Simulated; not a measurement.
Ionisation ladder of francium, from Fr I to Fr XXII. Each ion is in the ground configuration listed by NIST, and IE = E(next ion) - E(this ion). All-electron calculation, scalar-relativistic Kohn-Sham, exchange-only LDA, spin-polarised, spherical densities, point nucleus; open shells are filled with parallel spins first (spin-orbit coupling, left out, can overturn this in heavy ions). Program: a radial shooting solver on a logarithmic mesh with Libxc functionals.

\begin{tabular}{lrrrrrrrr}
species & configuration & E (hartree) & IE, Delta-SCF (eV) & -e(HOMO) (eV) & HOMO & IE, NIST (eV) & kind & error (eV) \\ \hline
Fr I & [Rn] 7s1 & -24236.9385 & 3.761 & 2.044 & 7s up & 4.073 & exp. & -0.312 \\
Fr II & [Rn] & -24236.8003 & 20.706 & 16.292 & 6p & 22 & semi-emp. & -1.694 \\
Fr III & [Hg] 6p5 & -24236.0393 & 29.899 & 25.239 & 6p down & 34 & semi-emp. & -3.601 \\
Fr IV & [Hg] 6p4 & -24234.9406 & 39.422 & 34.651 & 6p down & 39 & theory & +0.322 \\
Fr V & [Hg] 6p3 & -24233.4918 & 52.846 & 47.517 & 6p up & 50 & theory & +2.846 \\
Fr VI & [Hg] 6p2 & -24231.5498 & 63.755 & 58.288 & 6p up & 67 & theory & -3.245 \\
Fr VII & [Hg] 6p1 & -24229.2068 & 74.833 & 69.324 & 6p up & 80 & theory & -5.167 \\
Fr VIII & [Hg] & -24226.4568 & 108.04 & 101.55 & 6s & 106 & theory & +2.0 \\
Fr IX & [Xe] 4f14 5d10 6s1 & -24222.4865 & 122.98 & 116.31 & 6s up & 120 & theory & +3.0 \\
Fr X & [Xe] 4f14 5d10 & -24217.9670 & 180.03 & 169.59 & 5d & 179 & theory & +1.0 \\
Fr XI & [Xe] 4f14 5d9 & -24211.3509 & 201.41 & 190.74 & 5d down & 200 & theory & +1.4 \\
Fr XII & [Xe] 4f14 5d8 & -24203.9491 & 223.25 & 212.37 & 5d down & 222 & theory & +1.1 \\
Fr XIII & [Xe] 4f14 5d7 & -24195.7449 & 245.48 & 234.43 & 5d down & 245 & theory & +0.5 \\
Fr XIV & [Xe] 4f14 5d6 & -24186.7237 & 268.03 & 256.85 & 5d down & 269 & theory & -1.0 \\
Fr XV & [Xe] 4f14 5d5 & -24176.8737 & 297.92 & 286.17 & 5d up & 293 & theory & +4.9 \\
Fr XVI & [Xe] 4f14 5d4 & -24165.9253 & 321.99 & 310.06 & 5d up & 324 & theory & -2.0 \\
Fr XVII & [Xe] 4f14 5d3 & -24154.0923 & 346.43 & 334.34 & 5d up & 349 & theory & -2.6 \\
Fr XVIII & [Xe] 4f14 5d2 & -24141.3611 & 371.20 & 358.96 & 5d up & 375 & theory & -3.8 \\
Fr XIX & [Xe] 4f14 5d1 & -24127.7199 & 396.22 & 383.88 & 5d up & 400 & theory & -3.8 \\
Fr XX & [Xe] 4f14 & -24113.1589 & 523.19 & 509.52 & 5p & 530 & theory & -6.8 \\
Fr XXI & [Kr] 4d10 4f14 5s2 5p5 & -24093.9319 & 551.33 & 537.65 & 5p down & 560 & theory & -8.7 \\
Fr XXII & [Kr] 4d10 4f14 5s2 5p4 & -24073.6709 & 579.36 & 565.80 & 5p down & 590 & theory & -10.6 \\
\end{tabular}

Reference values: NIST Atomic Spectra Database (exp. = measured, semi-emp. = semi-empirical, theory = theoretical value adopted there). Errors are taken from the NIST values before rounding. The ionisation energy per charge of the ion left behind rises most, in proportion, at Fr II ([Rn]), from 3.761 to 10.353 eV. Against the entries that are not theoretical the mean signed error is -8.7 % and the largest -10.7 %. Open shells are spherical and high-spin; term and fine-structure splittings are not resolved. Spin-orbit splitting is averaged out at the scalar-relativistic level.

Cost: 23 timed runs behind this needed 0.27 to 0.36 s of wall time each (median 0.31 s), on one thread (processor not recorded).
